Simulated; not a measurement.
The californium ion Cf3+, configuration [Rn] 5f9.

Calculated with a radial shooting solver on a logarithmic mesh with Libxc functionals: Dirac Kohn-Sham, PBE, spin-unpolarised, spherical densities, point nucleus; open shells are shared between the two j in proportion to 2j + 1; speed of light set to 13703.6 atomic units (100 times the physical value, a model run).

Energy parts (hartree):
| part | energy |
|---|---|
| total | -29820.5117 |
| kinetic | 29815.4054 |
| electron-nucleus | -70661.7487 |
| Hartree | 11508.0976 |
| exchange-correlation | -482.2659 |

Orbitals (lengths in bohr, moments of r in powers of bohr; <r^-3> diverges for s and p1/2):
| orbital | occ. | eigenvalue (hartree) | <r^-3> | small-component weight |
|---|---|---|---|---|
| 1s1/2 | 2 | -4210.602 | - | 1.26e-05 |
| 2s1/2 | 2 | -740.5158 | - | 2.86e-06 |
| 2p1/2 | 2 | -718.0505 | - | 2.87e-06 |
| 2p3/2 | 4 | -718.0374 | 34280 | 2.87e-06 |
| 3s1/2 | 2 | -191.1778 | - | 1.00e-06 |
| 3p1/2 | 2 | -180.0334 | - | 1.00e-06 |
| 3p3/2 | 4 | -180.0304 | 7869 | 1.00e-06 |
| 3d3/2 | 4 | -159.2080 | 1442 | 9.95e-07 |
| 3d5/2 | 6 | -159.2072 | 1442 | 9.95e-07 |
| 4s1/2 | 2 | -50.48456 | - | 3.69e-07 |
| 4p1/2 | 2 | -45.22107 | - | 3.60e-07 |
| 4p3/2 | 4 | -45.22027 | 2096 | 3.60e-07 |
| 4d3/2 | 4 | -35.37452 | 356.1 | 3.41e-07 |
| 4d5/2 | 6 | -35.37431 | 356.0 | 3.41e-07 |
| 4f5/2 | 6 | -21.63700 | 95.06 | 3.09e-07 |
| 4f7/2 | 8 | -21.63694 | 95.06 | 3.09e-07 |
| 5s1/2 | 2 | -11.78091 | - | 1.24e-07 |
| 5p1/2 | 2 | -9.65701 | - | 1.15e-07 |
| 5p3/2 | 4 | -9.65681 | 528.3 | 1.15e-07 |
| 5d3/2 | 4 | -5.89593 | 76.29 | 9.50e-08 |
| 5d5/2 | 6 | -5.89589 | 76.29 | 9.50e-08 |
| 6s1/2 | 2 | -2.36320 | - | 2.77e-08 |
| 6p1/2 | 2 | -1.76336 | - | 2.21e-08 |
| 6p3/2 | 4 | -1.76333 | 82.78 | 2.21e-08 |
| 5f5/2 | 3.85714 | -1.49242 | 11.67 | 5.44e-08 |
| 5f7/2 | 5.14286 | -1.49241 | 11.67 | 5.44e-08 |

The highest occupied level is 5f7/2 at -40.611 eV. The density falls to 0.001 e/bohr^3 at r = 3.43 bohr.

Time and hardware: the run behind this took 0.19 s on one thread (processor not recorded).
